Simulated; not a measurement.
Values are calculated unless marked as measured or tabulated.
Ionisation ladder of thulium, from Tm to Tm9+. Each ion is in the ground configuration listed by NIST, and IE = E(next ion) - E(this ion). Level of theory: Dirac Kohn-Sham, PBE, spin-unpolarised, spherical densities, point nucleus; open shells are shared between the two j in proportion to 2j + 1 (a radial shooting solver on a logarithmic mesh with Libxc functionals).

species,configuration,E (hartree),"IE, Delta-SCF (eV)",-e(HOMO) (eV),HOMO,"IE, NIST (eV)",kind,error (eV)
Tm,[Xe] 4f13 6s2,-13582.1631,6.461,2.570,4f7/2,6.184,exp.,+0.277
Tm+,[Xe] 4f13 6s1,-13581.9257,12.101,9.166,6s1/2,12.07,semi-emp.,+0.036
Tm2+,[Xe] 4f13,-13581.4810,26.328,17.005,4f7/2,23.66,semi-emp.,+2.668
Tm3+,[Xe] 4f12,-13580.5134,45.930,35.122,4f7/2,42.41,semi-emp.,+3.520
Tm4+,[Xe] 4f11,-13578.8255,80.610,56.026,4f7/2,-,,-
Tm5+,[Kr] 4d10 4f11 5s2 5p5,-13575.8632,96.589,73.393,4f7/2,98,theory,-1.411
Tm6+,[Kr] 4d10 4f11 5s2 5p4,-13572.3136,113.08,91.528,4f7/2,116,theory,-2.9
Tm7+,[Kr] 4d10 4f11 5s2 5p3,-13568.1578,130.05,110.37,4f7/2,133,theory,-3.0
Tm8+,[Kr] 4d10 4f11 5s2 5p2,-13563.3787,147.43,129.88,4f7/2,160,theory,-12.6
Tm9+,[Kr] 4d10 4f11 5s2 5p1,-13557.9605,165.21,150.02,4f7/2,180,theory,-14.8

Reference values: NIST Atomic Spectra Database (exp. = measured, semi-emp. = semi-empirical, theory = theoretical value adopted there). Errors are taken from the NIST values before rounding. The ionisation energy per charge of the ion left behind rises most, in proportion, at Tm2+ ([Xe] 4f13), from 6.051 to 8.776 eV. Against the entries that are not theoretical the mean signed error is +6.1 % and the largest +11.3 %. Spin polarisation and multiplet splitting are left out, so open shells lie too high by an amount that depends on their filling. Sharing an open shell by 2j + 1 raises it above the true ground level by a part of the spin-orbit splitting, which enters the differences from NIST.

Beside tabulated values, note that spin-unpolarised runs miss the spin-polarisation part of the exchange energy of open shells. No tabulated value is given for the 4+ ions of Nd, Pm and Eu to Yb, where it belongs to another shell than the one emptied here.

Time and hardware: 11 timed runs behind this took 0.2 to 4.8 s of wall time each (median 0.23 s), on one thread (processor not recorded).
